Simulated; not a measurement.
Q: The mean radii <r> (bohr) of the occupied orbitals of an atom or ion are listed with their occupations. All-electron calculation, Dirac Kohn-Sham, BLYP, spin-unpolarised, spherical densities, finite nucleus; Fermi nuclear charge, rms radius of each element as measured or else 0.836 A^(1/3) + 0.57 fm. Program: a radial shooting solver on a logarithmic mesh with Libxc functionals.

orbital  occ.      <r>
1s1/2       2  0.01162
2s1/2       2  0.04784
2p1/2       2  0.03804
2p3/2       4  0.04974
3s1/2       2   0.1253
3p1/2       2   0.1168
3p3/2       4   0.1377
3d3/2       4   0.1180
3d5/2       6   0.1240
4s1/2       2   0.2700
4p1/2       2   0.2665
4p3/2       4   0.3060
4d3/2       4   0.2991
4d5/2       6   0.3103
4f5/2       6   0.2921
4f7/2       8   0.2974
5s1/2       2   0.5461
5p1/2       2   0.5608
5p3/2       4   0.6432
5d3/2       4   0.6994
5d5/2       6   0.7272
6s1/2       2    1.200
6p1/2       2    1.332
6p3/2       4    1.625
5f5/2       6    1.008
5f7/2       7    1.046
7s1/2       1    3.598
6d3/2       2    3.290

Name the element and its charge. Open shells, if any, fill j = l - 1/2 first.

A: Z = 102, nobelium, charge 0: No in [Rn] 5f13 6d2 7s1. The 1s radius gives Z: for a bare nucleus <r> = (2 gamma + 1)/(2Z) with gamma = sqrt(1 - (Z/c)^2), 0.01145 bohr for Z = 102, and screening makes it slightly larger (0.01162 here). The occupations add up to 102, and the charge is Z minus that.

Time and hardware: the run behind this needed 0.17 s (wall time) on one thread (processor not recorded).
